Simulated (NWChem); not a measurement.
|  | SMILES | formula | geometry optimised at |
|---|---|---|---|
| A | [SnH3][PH2] | SnPH5 | PBE-D3(BJ)/def2-SVP |
| B | OB(O)I | BH2O2I | PBE0/def2-SVP |
| C | [InH2][AsH2] | InAsH4 | PBE0/def2-SVP |
| D | N[TeH] | NH3Te | PBE0/def2-SVP |

**Question.** Rank by dipole moment, lowest first, as NWChem gives it at PBE0/3-21G, non-relativistic. Flexible species stand in one conformer each, which need not be the lowest.

**Answer.** C (0.98 D), A (1.49 D), D (2.24 D), B (2.78 D)
